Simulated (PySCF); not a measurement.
Consider 1-methyl-2-pyrrolidinone, `CN1CCCC1=O` (C5H9NO). Numbering: `[CH3:1][N:2]1[CH2:3][CH2:4][CH2:5][C:6]1=[O:7]` These are map numbers, not IUPAC locants.

These are calculated values, ωB97X-D3(BJ)/ma-def2-TZVP in PySCF (grid level 2) at geometries from PBE0-D3(BJ)/ma-def2-SVP. The prefix ma- adds one diffuse s and one diffuse p function on all atoms but H. ωB97X-D3(BJ) is ωB97X-V with D3(BJ) in place of VV10. Zero-point and thermal terms (298.15 K, 1 bar) come from unscaled GFN2-xTB harmonic frequencies, with soft modes damped to free rotors in the entropy. These were taken at the GFN2-xTB minima.

What are the vertical and the adiabatic ionisation energy for forming the radical cation?

9.06 eV vertical and 8.72 eV adiabatic, the latter with zero-point energy.

Where does the unpaired spin of the relaxed radical cation sit?

N2 (amide nitrogen) 0.76, O7 (amide oxygen) 0.18, C6 (carbonyl-type carbon) -0.11 (intrinsic atomic orbital populations).

What oxidation potential follows in acetonitrile (IEF-PCM), given that Fc+/Fc comes at 4.54 V absolute with this functional and basis?

In the gas phase ΔG of oxidation is 8.699 eV, and solvation is -31.4 kJ/mol for the parent and -247.8 kJ/mol for the product, so the absolute potential is 6.46 V, or 1.91 V against Fc+/Fc. Fc+/Fc in acetonitrile, 4.54 V, is ωB97X-D3(BJ)/ma-def2-TZVP on PBE0-D3(BJ)/def2-SVP structures with GFN2-xTB thermal terms. Benchmark calculations put it near 5.0 V in acetonitrile and DMSO, so it is about 0.5 V low, and the value against it can read up to that much too high. The solvent is electrostatics only, on gas-phase structures; the absolute scale refers to an electron at rest in vacuum.

How far is −ε(HOMO) from the vertical value by ΔSCF?

−ε(HOMO) = 9.33 eV, which is 0.27 eV above the ΔSCF value.

Differences come from unrounded values, so a last digit can differ from that of the printed terms.

The PySCF run behind this (16 atoms in its input) took 25 min of wall time on one thread of Arm Neoverse V2, with a peak memory of 2.2 GiB. The host was shared with other jobs.
